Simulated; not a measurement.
Reactions of C2H5FSi, SMILES `FC=C[SiH3]`.

Computed with an electronic-structure code on PBE0-D4/def2-TZVP structures; ΔE is electronic, products minus reactants. CCSD(T)/CBS adds triple-zeta CCSD(T) − MP2 to the extrapolated MP2 energy (def2 sets, frozen cores). This one scheme is used for every species. Double bonds are as drawn, so ΔE can hold a change between cis and trans. def2 core potentials past Kr. For I outer-core shells are correlated without core-valence functions, which leaves a few kJ/mol of doubt a bond. One conformer a species, not always the lowest.

Task: Order these by ΔE at CCSD(T)/CBS, lowest first. (Estimate.)
A. `F/C=C/[SiH3]` → `C=CF` + `[SiH2]`
B. `F/C=C/[SiH3]` + `[AlH2][SH]` → `F/C=C/[S][AlH2]` + SiH₄
C. `F/C=C/[SiH3]` + `BC[SiH2]S` → `BC[SiH2]S[SiH3]` + `C=CF`
D. `F/C=C/[SiH3]` + `OC1=CS1` → `[SiH3]OC1=CS1` + `C=CF`
E. `F/C=C/[SiH3]` → `C=C(F)[SiH3]`
F. `F/C=C/[SiH3]` → `F[SiH]1CC1`
G. `F/C=C/[SiH3]` + HI → `[SiH3]/C=C/I` + H–F
H. `F/C=C/[SiH3]` → `CC[Si]F`

Result: F (-1.60 eV), H (-1.49 eV), D (-0.89 eV), C (-0.58 eV), G (-0.36 eV), E (+0.14 eV), B (+0.69 eV), A (+2.52 eV).

Largest T1 diagnostic: 0.014, for `[SiH2]`.

Wall-clock times of runs on species here (2 to 14 atoms): PBE0-D4/def2-TZVP relaxation (16 runs), 0.76 s to 1.8 min each on 2 to 4 threads; PBE0-D4/def2-TZVP vibrational analysis (12 runs), 0.9 s to 3.4 min each on 2 threads. They ran on various Arm Neoverse and Intel Xeon processors (where recorded). Some hosts were shared, and the program was a development build.
